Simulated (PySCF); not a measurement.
**EPR parameters of C6H5F2O2**

C6H5F2O2 (doublet state).
Geometry (GFN2-xTB, Å), atoms numbered from 1 in this order:
```xyz
15
C6H5F2O2 angstrom
C     -2.4124    1.0902    0.4304
C     -1.4417    0.1645    0.2047
C     -1.5120   -1.2148   -0.0887
C     -0.2004   -1.6751   -0.2302
C      0.6040   -0.5832   -0.0226
O      1.9616   -0.5281   -0.0580
C      2.5398    0.6798    0.1857
F      3.7856    0.6377   -0.2974
F      2.6527    0.9063    1.5134
O     -0.1039    0.5292    0.2386
H     -2.1628    2.1098    0.6491
H     -3.4438    0.8022    0.3992
H     -2.4132   -1.7839   -0.1772
H      0.1352   -2.6657   -0.4530
H      2.0068    1.5391   -0.2582
```

The hyperfine couplings belong to this conformer and change with its torsions.

Identity: `[CH2]c1ccc(OC(F)F)o1` [radical].

Method used: UKS B3LYP, pcH-1 on C F H O, non-relativistic, mean-field spin-orbit, GIAO in PySCF 2.14.0. Isolated species at its GFN2-xTB geometry (one conformer only). Couplings are sensitive to structure, and on GFN2-xTB geometries they can be far from those on DFT ones. Stability of the SCF solution: not tested. ⟨S²⟩ is 0.775 where a pure state has 0.75.

- g1, g2, g3: 2.00215, 2.00287, 2.00329
- g_iso: 2.00277
- Form of g: rhombic: the two nearest values differ by 36 % of g3 − g1
- ⟨S²⟩: 0.7748 (exact 0.7500)
- α and β electrons: 38, 37
- Basis functions: 300

Hyperfine couplings atom by atom, in MHz; T1 to T3 are the principal values of the dipolar part:

```csv
atom,isotope,a_iso,T1,T2,T3,Mulliken spin population
C1,13C,47.8,-47.0,-46.0,92.9,0.62
C2,13C,-42.6,-23.4,9.3,14.1,-0.19
C3,13C,36.4,-33.6,-33.3,66.9,0.41
C4,13C,-25.5,-10.2,4.7,5.5,-0.11
C5,13C,30.7,-30.1,-29.1,59.2,0.29
O6,17O,-6.0,-18.3,8.5,9.8,0.03
C7,13C,-1.4,-0.6,-0.1,0.7,0.00
F8,19F,0.2,-2.7,-1.3,4.0,0.00
F9,19F,18.4,-6.4,-5.1,11.5,0.00
O10,17O,-2.5,-9.8,3.9,5.8,0.02
H11,1H,-37.6,-22.3,-0.2,22.5,-0.03
H12,1H,-36.7,-21.1,-0.8,21.9,-0.03
H13,1H,-28.4,-15.2,-1.1,16.3,-0.02
H14,1H,3.8,-2.9,0.6,2.3,0.00
H15,1H,1.7,-1.7,-0.9,2.6,0.00
```

Largest spin populations (Mulliken): C1 (+0.62), C3 (+0.41), C5 (+0.29) and C2 (-0.19). Three atoms exceed +0.15. The angles at C1 add up to 360.0°, so it is planar.

Axes: g2 points within 2° of the C1–C2 bond and g3 points within 9° of the C4–C5 bond.

Under fast tumbling the dipolar parts average out, and these isotropic splittings remain: 1 × 1H (H11, I = 1/2, 2 lines) with 1.34 mT, 1 × 1H (H12, I = 1/2, 2 lines) with 1.31 mT, 1 × 1H (H13, I = 1/2, 2 lines) with 1.01 mT, 2 × 19F (F8/F9, I = 1/2, 3 lines) with 0.33 mT, 1 × 1H (H14, I = 1/2, 2 lines) with 0.13 mT and 1 × 1H (H15, I = 1/2, 2 lines) with 0.06 mT.

Means are taken over nuclei equivalent by connectivity, which assumes that they swap fast. H11 and H12 aren't averaged: C1 is flat or nearly so (angle sum 360°), and its turn about the short C1–C2 bond (1.36 Å) is taken as slow. The 19F value of +9.3 MHz is a mean of couplings from 0.2 to 18.4 MHz in this one geometry, not an average over conformers.

The 17O coupling of O6 (-6.0 MHz) shows only in satellite lines or after enrichment, since that isotope makes up about 0.038 % of natural oxygen.

The 13C coupling of C1 (47.8 MHz) shows only in satellite lines or after enrichment, since that isotope makes up about 1.07 % of natural carbon.

Timing: the PySCF run behind this (15 atoms in its input) needed 1.7 min (wall time) on one thread of Arm Neoverse V1, with a peak memory of 1 GiB. The host was shared with other jobs, which can slow a run.
